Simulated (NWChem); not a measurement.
```json
[
 {"": "A", "SMILES": "[GeH3][GeH2][GeH3]", "formula": "Ge3H8", "geometry optimised at": "PBE0/def2-SVP"},
 {"": "B", "SMILES": "FC(F)[C@H](F)Cl", "formula": "C2H2ClF3", "geometry optimised at": "PBE-D3(BJ)/def2-SVP"},
 {"": "C", "SMILES": "Fc1ccccc1", "formula": "C6H5F", "geometry optimised at": "PBE0/def2-SVP"},
 {"": "D", "SMILES": "C=C[C@H](C)F", "formula": "C4H7F", "geometry optimised at": "PBE0/def2-SVP"}
]
```

**Question.** Rank by dipole moment, lowest first, as NWChem gives it at B3LYP/def2-TZVP. Flexible species stand in one conformer each, which need not be the lowest.

**Answer.** A (0.06 D), C (1.41 D), D (1.73 D), B (2.31 D)
